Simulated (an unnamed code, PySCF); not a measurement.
Pulling on the Ge3–H4 bond in BeFGeH3 (SMILES [F][Be][GeH3]) (multiplicity 1 held, fragments rigid). Energies count from the point at 1.542 Å.
Geometry at that point (charge 0, multiplicity 1):
```xyz
6

Be    -0.34700     0.98817    -0.89659
F     -0.69229     1.97146    -1.78875
Ge     0.20509    -0.58403     0.52991
H      1.10832    -1.65942    -0.10772
H      0.97519    -0.02594     1.74413
H     -1.02770    -1.32131     1.09162
```

```
level                                  energy at R = 4.936 Å (kcal/mol)  cost
-------------------------------------  --------------------------------  ----
R-HF/3-21G                                                       167.11     -
U-HF/LANL2DZ                                                      61.72     -
R-HF/cc-pVTZ                                                     157.51     -
U-HF/cc-pVTZ                                                      63.81     -
R-PBE/cc-pVTZ                                                    108.00    ×1
U-PBE/cc-pVTZ                                                     80.78     -
R-r2SCAN/cc-pVTZ                                                 116.83    ×1
R-B3LYP/cc-pVTZ                                                  117.92  ×0.8
U-B3LYP/cc-pVTZ                                                   83.28     -
R-wB97X-V/cc-pVTZ                                                148.44    ×2
U-wB97X-V/cc-pVTZ                                                 85.56     -
R-MP2/cc-pVTZ                                                    115.24     -
U-SCS-MP2/cc-pVTZ                                                 83.25     -
R-CCSD/cc-pVTZ                                                    93.09     -
R-CCSD(T)/cc-pVTZ                                                 71.24    ×7
U-CCSD(T)/cc-pVTZ                                                 82.86     -
CASSCF(2,2)/cc-pVTZ                                               74.72     -
FIC-NEVPT4(SD) on CASSCF(2,2)/cc-pVTZ                             82.29     -
FIC-MRCISD on CASSCF(2,2)/cc-pVTZ                                 82.11     -
FIC-MRCISD+Q on CASSCF(2,2)/cc-pVTZ                               83.18     -
```

The rows run from 61.72 (U-HF/LANL2DZ) to 167.11 kcal/mol (R-HF/3-21G). In cc-pVTZ the value moves R-HF 157.51, R-MP2 115.24, R-CCSD 93.09, R-CCSD(T) 71.24, a shift of -86.27 from R-HF to R-CCSD(T). Beside U-CCSD(T) (82.86) and FIC-MRCISD+Q (83.18), R-CCSD ends too high and R-CCSD(T) too low: this is a failure of coupled cluster on a closed-shell reference at so long a bond, and neither value is the bond's true energy. The 3 U-functionals in cc-pVTZ without D3 or D4 span 4.78, from U-PBE to U-wB97X-V.

Restricted levels (R-, RO-) in cc, def2 and unpolarised 6-31G sets keep to the state of the molecule at rest. Unrestricted levels (U-) break spin symmetry where that is lower. Active spaces are followed from a long bond inwards. Curves can end on different states.

Frozen-core correlation. Filled d and f shells under p-block atoms count as core. Rows in 3-21G, LANL2DZ carry no dispersion term and start afresh at each structure; the Pople sets are all-electron and without relativity. LANL2DZ brings its own core potentials from Na on.

Doubts at one or more of the structures used: a restricted determinant that unrestricted orbitals would lower (R-HF/3-21G, R-HF/cc-pVTZ, R-PBE/cc-pVTZ, R-r2SCAN/cc-pVTZ, R-B3LYP/cc-pVTZ, R-wB97X-V/cc-pVTZ, R-MP2/cc-pVTZ, R-CCSD/cc-pVTZ, R-CCSD(T)/cc-pVTZ); a spin-contaminated determinant (U-HF/LANL2DZ, U-HF/cc-pVTZ, U-PBE/cc-pVTZ, U-B3LYP/cc-pVTZ, U-wB97X-V/cc-pVTZ, U-SCS-MP2/cc-pVTZ, U-CCSD(T)/cc-pVTZ); other coupled-cluster roots lie near (R-CCSD/cc-pVTZ, R-CCSD(T)/cc-pVTZ); T1 above 0.05 (R-CCSD/cc-pVTZ, R-CCSD(T)/cc-pVTZ).

Programs: the unnamed code with Gaussian orbitals; PySCF for 3-21G rows, LANL2DZ rows.

Costs are rough ratios of core time to R-PBE/cc-pVTZ (about 4 s over the structures, on one shared machine); a dash marks a level with no comparable run of its own.
